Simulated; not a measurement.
Values are calculated unless marked as measured or tabulated.
Species: the gadolinium ion Gd33+. Configuration: [Ar] 3d10 4s2 4d1 (not the ground configuration).

Code: a radial shooting solver on a logarithmic mesh with Libxc functionals. Model: scalar-relativistic Kohn-Sham, exchange-only PBE, spin-polarised, spherical densities, finite nucleus; open shells are filled with parallel spins first (spin-orbit coupling, left out, can overturn this in heavy ions); Fermi nuclear charge, rms radius 5.1569 fm.

Energy parts (eV):
| part | energy |
|---|---|
| total | -290023.36 |
| kinetic | 312547.04 |
| electron-nucleus | -664336.69 |
| Hartree | 67203.49 |
| exchange | -5437.20 |

Orbitals (lengths in bohr, moments of r in powers of bohr):
| orbital | occ. | eigenvalue (eV) | <r^2> |
|---|---|---|---|
| 1s up | 1 | -51401.72 | 0.0006548 |
| 1s down | 1 | -51401.71 | 0.0006548 |
| 2s up | 1 | -9549.556 | 0.01024 |
| 2s down | 1 | -9548.556 | 0.01024 |
| 2p up | 3 | -8643.980 | 0.008243 |
| 2p down | 3 | -8643.192 | 0.008242 |
| 3s up | 1 | -3045.709 | 0.06618 |
| 3s down | 1 | -3044.991 | 0.06612 |
| 3p up | 3 | -2764.350 | 0.06577 |
| 3p down | 3 | -2763.564 | 0.06571 |
| 3d up | 5 | -2401.742 | 0.05432 |
| 3d down | 5 | -2400.731 | 0.05427 |
| 4s up | 1 | -1423.538 | 0.2685 |
| 4s down | 1 | -1418.691 | 0.2686 |
| 4d up | 1 | -1179.424 | 0.2846 |
| 4d down | 0 | -1174.723 | 0.2848 |

The highest occupied level is 4d up at -1179.4 eV. Spin moment in Bohr magnetons: 1. The spin density at the nucleus is -9.762 e/bohr^3 (1s -0.354, 2s -4.141, 3s -3.403, 4s -1.864). The density falls to 0.001 e/bohr^3 at r = 1.16 bohr. The electron density at the nucleus is 6.597e+05 e/bohr^3 (large components only). Summed over all electrons, <r^2> = 1.963 bohr^2, which gives a Langevin (diamagnetic) susceptibility term of -1.55 x 10^-6 cm^3/mol.

Run on one thread of a shared host, so times are rough (Arm Neoverse V2): 0.14 s of CPU time, 0.14 s wall, 15 iterations on 2189 mesh points.
